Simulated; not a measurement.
Reaction (substitution at a C–B bond): `CB(O)O` + `C=C(O)Cl` → `C=C(Cl)OC` + `OBO`

Program: an electronic-structure code. Geometries: PBE0-D4/def2-TZVP. ΔE: electronic, gas phase. CCSD(T)/CBS is the MP2 limit (def2-TZVPP, def2-QZVPP) plus CCSD(T) − MP2 in def2-TZVPP, frozen cores. This one scheme is used for every species. DFT in def2-TZVPP. B3LYP here is the variant with VWN-RPA as its local correlation; programs differ in this. One conformer a species, not always the lowest.

`CB(O)O`:

Z-matrix (Å, degrees):
```
C
B 1 1.566
H 1 1.091 2 111.9
H 1 1.096 2 109.3 3 118.3
H 1 1.091 2 112.0 3 -123.3
O 2 1.370 1 118.5 3 -29.5
O 2 1.370 1 118.5 3 151.5
H 6 0.960 2 115.6 1 -178.2
H 7 0.960 2 115.6 1 178.2
```

`C=C(O)Cl`:

```xyz
7

C     0.046   -0.779   -0.474
C    -0.117    0.470   -0.058
O     0.099    0.953    1.177
Cl   -0.662    1.723   -1.098
H    -0.161   -1.052   -1.496
H     0.392   -1.545    0.210
H     0.403    0.231    1.739
```

`C=C(Cl)OC`:

Z-matrix (Å, degrees):
```
C
O 1 1.420
H 1 1.088 2 105.9
H 1 1.092 2 111.1 3 -119.1
H 1 1.094 2 110.6 3 118.9
C 2 1.336 1 117.3 3 -176.7
Cl 6 1.746 2 115.6 1 -52.9
C 6 1.324 2 123.4 1 131.0
H 8 1.082 6 119.0 2 -4.9
H 8 1.079 6 121.1 2 173.6
```

`OBO`:

Z-matrix (Å, degrees):
```
B
O 1 1.353
O 1 1.364 2 119.3
H 1 1.198 2 118.4 3 180.0
H 2 0.963 1 112.3 3 0.0
H 3 0.958 1 113.2 2 180.0
```

Task: Is it downhill or uphill in electronic energy at CCSD(T)/CBS, and by how much? (Best estimate.)

Result: Computed: Uphill: ΔE = +78.0 kJ/mol.

Task: What do these levels give: PBE0-D4, B3LYP-D4, ωB97X-V, ωB97M-V, B2PLYP, PBE, r2SCAN, MP2/def2-TZVPP, HF/def2-QZVPP, MP2/def2-QZVPP, HF/CBS(def2), CCSD/CBS(def2)? (Estimate.)

Result: The calculation gave: PBE0-D4 80.1, B3LYP-D4 71.4, ωB97X-V 74.6, ωB97M-V 78.8, B2PLYP 74.9, PBE 78.2, r2SCAN 80.2, MP2/def2-TZVPP 79.4, HF/def2-QZVPP 70.2, MP2/def2-QZVPP 80.4, HF/CBS(def2) 70.2, CCSD/CBS(def2) 79.2 kJ/mol.

Largest T1 diagnostic among the species: 0.013.

In def2-TZVPP, CCSD(T) changes the Hartree–Fock value by +5.6 kJ/mol (the triples alone add −1.2 kJ/mol) and MP2 changes it by +8.9 kJ/mol. From PBE to PBE0 (25 % exact exchange), in def2-TZVPP and without D4, ΔE moves by +3.2 kJ/mol.

Wall times of runs on species here (6 to 10 atoms): PBE0-D4/def2-TZVPP single point (4 runs), 1.4 to 4.9 s each on 2 to 4 threads; wB97X-V/def2-TZVPP single point (4 runs), 3.3 to 8.6 s each on 2 to 4 threads; CCSD(T)/def2-QZVPP single point (2 runs), 10 to 23 s each on one NVIDIA H100 GPU, with 2 threads; PBE0-D4/def2-TZVP vibrational analysis (2 runs), 44 s to 3.3 min each on 2 threads. They ran on various AMD EPYC, Arm Neoverse and Intel Xeon processors (where recorded). Some hosts and some GPUs were shared, so the times are rough. The program was a development build.
